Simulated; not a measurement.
The erbium ion Er+, 67 electrons, occupied as [Xe] 4f12 6s1 (the NIST ground configuration).

All-electron calculation, Dirac Kohn-Sham, LDA (Slater exchange, VWN5 correlation), spin-unpolarised, spherical densities, finite nucleus; open shells fill j = l - 1/2 first; Fermi nuclear charge, rms radius 5.2516 fm. Program: a radial shooting solver on a logarithmic mesh with Libxc functionals.

Energy parts (eV):
part                      energy
total                 -356194.84
kinetic                392959.06
electron-nucleus      -881039.11
Hartree                139253.74
exchange-correlation    -7368.54

Orbitals (lengths in bohr, moments of r in powers of bohr; <r^-3> diverges for s and p1/2; r(max) is where P^2 peaks):
| orbital | occ. | eigenvalue (eV) | <r> | r(max) | <r^-3> | <1/r> | small-component weight |
|---|---|---|---|---|---|---|---|
| 1s1/2 | 2 | -57249.03 | 0.02039 | 0.01287 | - | 77.48 | 6.47e-02 |
| 2s1/2 | 2 | -9619.185 | 0.08595 | 0.07347 | - | 18.63 | 1.44e-02 |
| 2p1/2 | 2 | -9167.084 | 0.07149 | 0.05513 | - | 18.62 | 1.45e-02 |
| 2p3/2 | 4 | -8251.283 | 0.07877 | 0.06136 | 12180 | 16.15 | 1.33e-02 |
| 3s1/2 | 2 | -2159.692 | 0.2251 | 0.2076 | - | 6.817 | 4.65e-03 |
| 3p1/2 | 2 | -1960.531 | 0.2148 | 0.1951 | - | 6.738 | 4.60e-03 |
| 3p3/2 | 4 | -1768.258 | 0.2285 | 0.2081 | 2654 | 6.106 | 4.26e-03 |
| 3d3/2 | 4 | -1425.841 | 0.2013 | 0.1641 | 452.3 | 5.994 | 4.15e-03 |
| 3d5/2 | 6 | -1383.776 | 0.2056 | 0.1678 | 395.3 | 5.839 | 4.05e-03 |
| 4s1/2 | 2 | -430.6647 | 0.5084 | 0.4744 | - | 2.856 | 1.50e-03 |
| 4p1/2 | 2 | -351.0508 | 0.5173 | 0.4764 | - | 2.749 | 1.42e-03 |
| 4p3/2 | 4 | -307.5914 | 0.5491 | 0.5043 | 599.8 | 2.528 | 1.29e-03 |
| 4d3/2 | 4 | -176.1940 | 0.5776 | 0.5068 | 87.44 | 2.306 | 1.11e-03 |
| 4d5/2 | 6 | -168.2977 | 0.5890 | 0.5159 | 75.05 | 2.252 | 1.07e-03 |
| 5s1/2 | 2 | -58.6318 | 1.253 | 1.113 | - | 1.066 | 3.03e-04 |
| 5p1/2 | 2 | -37.0988 | 1.417 | 1.215 | - | 0.9328 | 2.36e-04 |
| 5p3/2 | 4 | -31.6826 | 1.531 | 1.304 | 72.89 | 0.8533 | 2.03e-04 |
| 4f5/2 | 6 | -10.5692 | 0.8164 | 0.5058 | 10.89 | 1.661 | 6.39e-04 |
| 4f7/2 | 6 | -9.4837 | 0.8380 | 0.5114 | 10.36 | 1.630 | 6.21e-04 |
| 6s1/2 | 1 | -9.3262 | 3.584 | 3.123 | - | 0.3510 | 3.74e-05 |

The highest occupied level is 6s1/2 at -9.326 eV. The density falls to 0.001 e/bohr^3 at r = 4.37 bohr. The electron density at the nucleus is 8.692e+05 e/bohr^3.

The run behind this took 0.18 s of wall time on one thread of Intel Xeon Platinum 8488C. The host was shared, so the time is rough.
